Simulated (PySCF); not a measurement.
Cartesian coordinates in Å; atom numbers follow the order of the lines, from 1:
```xyz
4

P    -1.1620    0.6059   -0.5129
P    -0.4699   -0.8665    1.0042
As    0.7927    1.0618    0.6696
Sb    0.8392   -0.8012   -1.1609
```

Geometry: PBE0-D3(BJ)/def2-SVP; GIAO absolute shieldings from PySCF, gas phase, scalar relativity only through the core potential, averaged over equivalent atoms.

At B3LYP/pcSseg-1 (def2-TZVP on Sb) (139 basis functions, 17 s wall time on 1 thread of an Arm Neoverse V1, shared host):
```
atoms  σ (ppm)
P1/P2    751.9
  As3   2409.0
```

Problem. What do these become at PBE0/pcSseg-1 (def2-TZVP on Sb)?

Solution. 
```tsv
atoms	σ at PBE0/pcSseg-1 (def2-TZVP on Sb)	change
P1/P2	783.5	+31.6
As3	2474.4	+65.4
```

The largest change is at As3 (arsenic bonded to 2 P, Sb). Cost: 139 basis functions, 17 s wall time on 1 thread of an Arm Neoverse V1, shared host.

Sb is described by an effective core potential, so it has no shielding of its own here; spin–orbit effects on the atoms bonded to it, which can be large, are absent, and the values of these neighbours are rough. Relativistic effects, spin–orbit coupling among them, are left out; they matter for As and for the light atoms bonded to it.
